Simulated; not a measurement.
Program: an electronic-structure code. Geometries: PBE0-D4/def2-TZVP. ΔE: electronic, gas phase. CBS: MP2 limit from def2 TZ/QZ plus the TZ coupled-cluster correction, frozen cores. DFT in def2-TZVPP. Elements past krypton have def2 core potentials. For Te outer-core shells are correlated without core-valence functions, which leaves a few kJ/mol of doubt a bond. One conformer a species, not always the lowest.

Reaction (formal exchange of groups at a Te–C bond): `FC(F)(F)[TeH]` + `OBOCF` → `OB[TeH]` + `FCOC(F)(F)F`

| level | ΔE (kJ/mol) |
| --- | --- |
| BLYP-D4 | 71.6 |
| BHLYP-D4 | 53.3 |
| CAM-B3LYP-D4 | 60.0 |
| ωB97X-V | 50.0 |
| revPBE | 57.3 |
| CCSD/def2-TZVPP | 45.8 |
| HF/def2-QZVPP | 41.6 |
| MP2/def2-QZVPP | 50.6 |

(1) What does CCSD(T)/CBS give? (An estimate is asked.)

Largest T1 diagnostic among the species: 0.013.

Results:

(1) The program gave: +53.0 kJ/mol. The listed levels differ from it by 18.6, 0.3, 7.0, -3.0, 4.3, -7.2, -11.4, -2.4 kJ/mol.

Leaving LDA and LC-ωPBE aside and taking each functional with its dispersion term where it has one, the values, not all of them listed here, spread over 31.2 kJ/mol, from PBE-QIDH to BLYP-D4. LDA lies −8.4 kJ/mol from PBE without D4. From PBE to PBE0 (25 % exact exchange), in def2-TZVPP and without D4, ΔE moves by −9.5 kJ/mol. At CCSD(T), def2-SVP lies −23.7 kJ/mol from the extrapolated value and def2-TZVPP −7.0 kJ/mol.

CCSD(T)/CBS has its own doubt, a few kJ/mol and more with outer-core shells, so smaller differences from it don't rank the levels.

Wall-clock times of runs on species here (6 to 9 atoms): BLYP-D4/def2-TZVPP single point (4 runs), 1.9 to 7.5 s each; CAM-B3LYP-D4/def2-TZVPP single point (4 runs), 3 to 9 s each; wB97X-V/def2-TZVPP single point (4 runs), 2.4 to 17 s each; PBE0-D4/def2-TZVP vibrational analysis (4 runs), 35 s to 2.3 min each. They ran on 2 to 4 threads of various Arm Neoverse and Intel Xeon processors (where recorded). Some hosts were shared with other jobs. The program was a development build.
